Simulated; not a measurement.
Program: an electronic-structure code.

Input:

```yaml
crystal:
  periodic: [false, false, false]
  atoms:
    - { symbol: Ge, position_ang: [-0.389596, -0.20179, 0.334541] }
    - { symbol: H, position_ang: [-0.568548, -0.156286, 1.841091] }
    - { symbol: F, position_ang: [1.292357, -0.17104, -0.167704] }
    - { symbol: Cl, position_ang: [-1.377321, 1.311361, -0.835955] }
    - { symbol: O, position_ang: [-0.986787, -1.781553, -0.177522] }
    - { symbol: H, position_ang: [-0.994695, -1.901681, -1.137415] }
    - { symbol: O, position_ang: [1.032979, 2.074912, 1.308788] }
    - { symbol: H, position_ang: [1.636317, 1.769144, 0.614052] }
    - { symbol: H, position_ang: [1.507493, 1.864336, 2.125525] }
basis:
  gaussian: { orbitals: def2-SVP }
hamiltonian:
  xc: b3lyp
  dispersion: d4
neb:
  order_check: false
  images: 9
  f_tol: 0.2
  max_iterations: 8
  final_atoms:
    - { symbol: Ge, position_ang: [0.17897124, 0.41165504, -0.64990333] }
    - { symbol: H, position_ang: [-0.45324415, -0.00363386, 3.20467365] }
    - { symbol: F, position_ang: [1.36452352, 0.09760239, -1.86434858] }
    - { symbol: Cl, position_ang: [-1.48866726, 1.42980158, -1.50727951] }
    - { symbol: O, position_ang: [-0.2306336, -1.17601022, -0.02622782] }
    - { symbol: H, position_ang: [-0.7821283, -1.13105508, 0.76914775] }
    - { symbol: O, position_ang: [0.8712249, 1.48211565, 0.56771132] }
    - { symbol: H, position_ang: [1.80256085, 1.28166109, 0.74499822] }
  initial_path: idpp
```

Command:

```bash
$ dft run input.yaml --threads 4 --pin off --max-ram 5120MiB --backend cpu --events-out ev --progress --plain --runs-dir out
```

Question: What does the program answer?

Answer: The program refused the input.

```
Error: invalid value for `neb.final_atoms`: lists 8 atoms but crystal.atoms has 9 — the final endpoint must contain the same atoms in the same order
```

The B3LYP-D4/def2-SVP path search behind this (9 atoms in its input) lasted 0.03 s of wall time on 4 threads of Arm Neoverse V1. The host was shared, and the program was a development build.
